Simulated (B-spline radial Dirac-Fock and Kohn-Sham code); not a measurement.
Binding energies of Es¹⁴⁺

System: einsteinium as Es¹⁴⁺, configuration [Xe] 4f14 5d10 5f4 6s2 6p1; nuclear rms radius 5.8505 fm (A = 252).

Calculated with a radial B-spline solver, using Dirac-Fock (average of configuration) total-energy differences with a finite nucleus, the Breit interaction including its frequency dependence, and self-energy and vacuum-polarisation corrections. No correlation. Energies are counted from the vacuum level.

All terms are in eV, carry their sign (relaxation lowers the binding energy) and add up to the binding energy; ⟨r⟩ is the mean radius of the orbital in the initial state.

| subshell | −ε (Koopmans) | relaxation | Gaunt | retardation | self-energy | vacuum polarisation | binding energy | ⟨r⟩ (bohr) |
| --- | --- | --- | --- | --- | --- | --- | --- | --- |
| K (1s) | 139736.9 | -105.74 | -689.43 | 67.17 | -463.34 | 129.65 | 138675.2 | 0.012 |
| L1 (2s) | 27274.5 | -60.71 | -87.48 | 7.03 | -79.86 | 21.85 | 27075.3 | 0.050 |
| L2 (2p1/2) | 26354.4 | -67.17 | -146.40 | 13.02 | -10.15 | 3.37 | 26147.1 | 0.040 |
| L3 (2p3/2) | 20800.1 | -59.41 | -88.83 | 22.10 | -7.44 | -0.62 | 20665.9 | 0.052 |
| M1 (3s) | 7335.0 | -32.21 | -18.00 | 1.51 | -18.76 | 5.18 | 7272.7 | 0.131 |
| M2 (3p1/2) | 6914.2 | -34.04 | -29.75 | 2.11 | -2.89 | 0.89 | 6850.5 | 0.123 |
| M3 (3p3/2) | 5598.1 | -29.82 | -17.54 | 4.60 | -2.03 | -0.20 | 5553.1 | 0.143 |
| M4 (3d3/2) | 4947.7 | -33.80 | -13.23 | 1.34 | 1.12 | -0.23 | 4902.9 | 0.123 |
| M5 (3d5/2) | 4694.7 | -32.47 | -9.37 | 1.46 | 0.50 | -0.21 | 4654.6 | 0.129 |
| N1 (4s) | 2190.1 | -12.90 | -4.40 | 0.38 | -5.13 | 1.43 | 2169.5 | 0.284 |
| N2 (4p1/2) | 1994.6 | -13.17 | -7.31 | 0.49 | -0.68 | 0.23 | 1974.1 | 0.281 |
| N3 (4p3/2) | 1634.2 | -11.08 | -3.90 | 1.15 | -0.46 | -0.07 | 1619.8 | 0.318 |
| N4 (4d3/2) | 1326.6 | -11.51 | -2.38 | 0.21 | 0.36 | -0.08 | 1313.2 | 0.312 |
| N5 (4d5/2) | 1261.9 | -10.92 | -1.43 | 0.25 | 0.20 | -0.07 | 1249.9 | 0.323 |
| N6 (4f5/2) | 856.2 | -12.06 | -0.15 | -0.09 | 0.33 | -0.06 | 844.1 | 0.306 |
| N7 (4f7/2) | 838.5 | -11.74 | 0.29 | -0.08 | 0.27 | -0.06 | 827.2 | 0.311 |
| O1 (5s) | 716.5 | -3.49 | -1.11 | 0.09 | -1.36 | 0.38 | 711.0 | 0.577 |
| O2 (5p1/2) | 632.9 | -3.36 | -1.78 | 0.11 | -0.14 | 0.05 | 627.8 | 0.595 |
| O3 (5p3/2) | 538.6 | -2.58 | -0.89 | 0.29 | -0.09 | -0.03 | 535.3 | 0.666 |
| O4 (5d3/2) | 411.6 | -2.24 | -0.42 | 0.04 | 0.11 | -0.02 | 409.1 | 0.716 |
| O5 (5d5/2) | 396.8 | -2.04 | -0.21 | 0.05 | 0.07 | -0.02 | 394.6 | 0.739 |
| O6,7 (5f) | 255.5 | -1.29 | 0.11 | -0.02 | 0.07 | -0.02 | 254.4 | 0.880 |
| P1 (6s) | 289.4 | -0.51 | -0.32 | 0.03 | -0.40 | 0.11 | 288.3 | 1.121 |
| P2,3 (6p) | 244.2 | -0.32 | -0.34 | 0.07 | -0.03 | 0.00 | 243.6 | 1.304 |

For the deepest level, K (1s), the Breit terms make up -0.449 % of the binding energy, QED -0.241 % and orbital relaxation -0.076 %.

Spin-orbit splittings: 2p 5481.2 eV, 3p 1297.4 eV, 3d 248.3 eV, 4p 354.3 eV, 4d 63.31 eV, 4f 16.93 eV, 5p 92.48 eV, 5d 14.45 eV.

Going to the tabulated ground configuration of the next ion removes an electron from P2,3 (6p), computed at 243.6 eV. NIST lists 270 ± 14 eV as the ionisation energy of this species (theoretical), +26.40 eV from the computed value. Where a p, d or f shell is open in either ion the computed value averages over both j values and all terms, while the table refers to the lowest levels; that difference holds spin-orbit splitting (largest in heavy or highly charged ions), term energies where several electrons share open shells, and correlation, and it can reach 10 % or more.
